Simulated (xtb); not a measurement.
xtb input:

```bash
xtb mol.xyz --gfn 2 --ohess tight --chrg 0 --uhf 1
```
mol.xyz:
```
3

Zn    -1.00018434    -1.09501484    -0.78235145
S      0.05085302     0.91681232     0.03058089
H      0.89636029     0.20337368     0.78600240
```

Q: Predict the final energy.

A: -4.29051 Eh (GFN2-xTB).
